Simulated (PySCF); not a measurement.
**La(P5)(CH3)2 at several levels of theory**

Computed with PySCF 2.14.0 (density fitting, no spin-orbit coupling) at the geometry relaxed with BP86:

```xyz
14
La(P5)(CH3)2 (singlet)
La    0.0000   -0.9250   -1.3156
P     0.0000    1.7517    0.6052
P    -1.7491    0.5735    0.9890
P    -1.0776   -1.3725    1.6205
P     1.0776   -1.3725    1.6205
P     1.7491    0.5735    0.9890
C     2.0038    0.0052   -2.4603
H     1.8171    1.0529   -2.7941
H     3.0257   -0.0342   -2.0297
H     1.9971   -0.6383   -3.3828
C    -2.0038    0.0052   -2.4603
H    -1.9971   -0.6383   -3.3828
H    -3.0257   -0.0342   -2.0297
H    -1.8171    1.0529   -2.7941
```

```json
{"level": "BP86", "basis": "La lcecp-1-SVP with ECP46, P def2-SVP, C def2-SVP, H def2-SVP", "state": "singlet", "HOMO (eV)": "-5.58", "gap (eV)": "2.04", "charge on La1 (e)": "0.76", "population of f-type functions on La1 (polarisation alone where 4f lies in the core)": "0.04", "dipole about the centre of mass (D)": "4.48", "largest force component (eV/Å)": "0.03"}
{"level": "PBE", "basis": "the same", "state": "singlet", "HOMO (eV)": "-5.49", "gap (eV)": "2.03", "charge on La1 (e)": "0.75", "population of f-type functions on La1 (polarisation alone where 4f lies in the core)": "0.04", "dipole about the centre of mass (D)": "4.44", "largest force component (eV/Å)": "0.07"}
{"level": "HF", "basis": "the same", "state": "singlet", "HOMO (eV)": "-9.10", "gap (eV)": "8.79", "charge on La1 (e)": "1.35", "population of f-type functions on La1 (polarisation alone where 4f lies in the core)": "0.04", "dipole about the centre of mass (D)": "4.56", "largest force component (eV/Å)": "1.00"}
{"level": "BLYP", "basis": "the same", "state": "singlet", "HOMO (eV)": "-5.25", "gap (eV)": "2.04", "charge on La1 (e)": "0.69", "population of f-type functions on La1 (polarisation alone where 4f lies in the core)": "0.04", "dipole about the centre of mass (D)": "4.25", "largest force component (eV/Å)": "0.32"}
{"level": "BP86", "basis": "La lcecp-1-TZVP with ECP46, P def2-TZVP, C def2-TZVP, H def2-TZVP", "state": "singlet", "HOMO (eV)": "-5.63", "gap (eV)": "2.03", "charge on La1 (e)": "1.24", "population of f-type functions on La1 (polarisation alone where 4f lies in the core)": "0.06", "dipole about the centre of mass (D)": "4.38", "largest force component (eV/Å)": "0.30"}
```

In the lcecp rows the 4f levels are missing from HOMO and gap, and the state counts the valence alone.

Charges are Mulliken's, which hang on the basis. The relaxation used the grid (50, 194), these runs (75, 302) or, all-electron (x2c bases, spin-free X2C Hamiltonian), (99, 590).

Question: What does B3LYP with La lcecp-1-SVP with ECP46, P def2-SVP, C def2-SVP, H def2-SVP give here?

Answer: state singlet, HOMO (eV) -6.29, gap (eV) 3.35, charge on La1 (e) 0.84, population of f-type functions on La1 (polarisation alone where 4f lies in the core) 0.04, dipole about the centre of mass (D) 4.30, largest force component (eV/Å) 0.34. Time: 9.3 s on 4 threads of AMD EPYC 9R45 96-Core Processor (Zen 5) (shared host), from an already converged density.

In the first row's basis the gap widens with exact exchange: 2.0 eV for PBE, BLYP, BP86 (none); 3.4 eV for B3LYP (a fixed share); 8.8 eV for Hartree–Fock (rising or full at long range).
